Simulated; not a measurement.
The numbers below are computed, except where a source is named.
Task: Coherent X-ray form factor from a spherical all-electron density. Code: a radial shooting solver on a logarithmic mesh with Libxc functionals. Model: Dirac Kohn-Sham, exchange-only PBE, spin-unpolarised, spherical densities, finite nucleus; Fermi nuclear charge, rms radius of each element as measured or else 0.836 A^(1/3) + 0.57 fm.

| sin(theta)/lambda (1/angstrom) | f0 (electrons) |
|---|---|
| 0.05 | 68.836 |
| 0.1 | 68.349 |
| 0.15 | 67.553 |
| 0.2 | 66.469 |
| 0.25 | 65.125 |
| 0.3 | 63.557 |
| 0.4 | 59.898 |
| 0.5 | 55.805 |
| 0.6 | 51.569 |
| 0.8 | 43.517 |
| 1 | 36.711 |
| 1.25 | 30.049 |
| 1.5 | 24.984 |
| 2 | 18.277 |

The species is in the configuration that NIST lists as its ground one. Which atom or ion scatters so?

Result: The plutonium ion Pu25+, [Xe] 4f14 5d1. Extrapolating in s^2 from the first two rows gives f0(0) = 69.0, near the electron count 69; among species with that count, the fall with angle is slower the higher Z, and the table is that of Z = 94.

The calculation behind this took 0.2 s on one thread (processor not recorded).
